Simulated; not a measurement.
C$_{4}$H$_{12}$N (SMILES CC[NH2+]CC), charge +1, singlet, geometry from GFN2-xTB. Base run: PBE0/STO-3G run with an electronic-structure code.

The program was given this input:
Input:
```yaml
crystal:
  periodic: [false, false, false]
  atoms:
    - {symbol: C, position_ang: [2.32118577, 0.48145458, 0.31698878]}
    - {symbol: C, position_ang: [0.96756250, -0.17322352, 0.51847328]}
    - {symbol: N, position_ang: [0.08849413, 0.08751644, -0.65705893]}
    - {symbol: C, position_ang: [-1.25486981, -0.56366406, -0.60952128]}
    - {symbol: C, position_ang: [-2.15389824, 0.08556691, 0.42568360]}
    - {symbol: H, position_ang: [2.82837580, 0.08491368, -0.55958623]}
    - {symbol: H, position_ang: [2.95005381, 0.28265233, 1.17969692]}
    - {symbol: H, position_ang: [2.22997426, 1.56038370, 0.21639354]}
    - {symbol: H, position_ang: [1.07575142, -1.25364395, 0.62804078]}
    - {symbol: H, position_ang: [0.48229329, 0.22374059, 1.41004296]}
    - {symbol: H, position_ang: [-0.04377017, 1.10424493, -0.74172856]}
    - {symbol: H, position_ang: [0.59069458, -0.22438923, -1.49748750]}
    - {symbol: H, position_ang: [-1.70677435, -0.47369107, -1.59925128]}
    - {symbol: H, position_ang: [-1.11223351, -1.62257605, -0.38810757]}
    - {symbol: H, position_ang: [-3.14459500, -0.35452648, 0.35870007]}
    - {symbol: H, position_ang: [-1.79437736, -0.07388486, 1.43770990]}
    - {symbol: H, position_ang: [-2.25473300, 1.15335782, 0.24524340]}
basis:
  gaussian:
    orbitals: STO-3G
hamiltonian:
  xc: pbe0
total_charge: 1
```

Variants of this job, named by their change:

```csv
change,ΔE vs base (eV),<S^2>
base,0.00,0.000
charge = 1; multiplicity = 3,13.87,2.003
reference = unrestricted,0.00,0.000
charge = 2; multiplicity = 2,16.56,0.751
charge = 3; multiplicity = 1,39.91,0.000
charge = 1; multiplicity = 3; reference = restricted open-shell,13.90,2.000
charge = 0; multiplicity = 2,3.88,0.753
charge = 2; multiplicity = 4; reference = restricted open-shell,30.11,3.750
charge = 1; multiplicity = 5,28.45,6.006
charge = 2; multiplicity = 4,30.07,3.755
charge = 1; multiplicity = 5; reference = restricted open-shell,28.51,6.000
charge = 2; multiplicity = 2; reference = restricted open-shell,16.56,0.750
```

All states are at the same geometry, so the differences are vertical. Another spin state of an ion may lie lower. Anions depend strongly on diffuse functions, and one that lies above the neutral species isn't bound at this level. A row whose <S^2> is well above S(S+1) is a mixture of spin states.
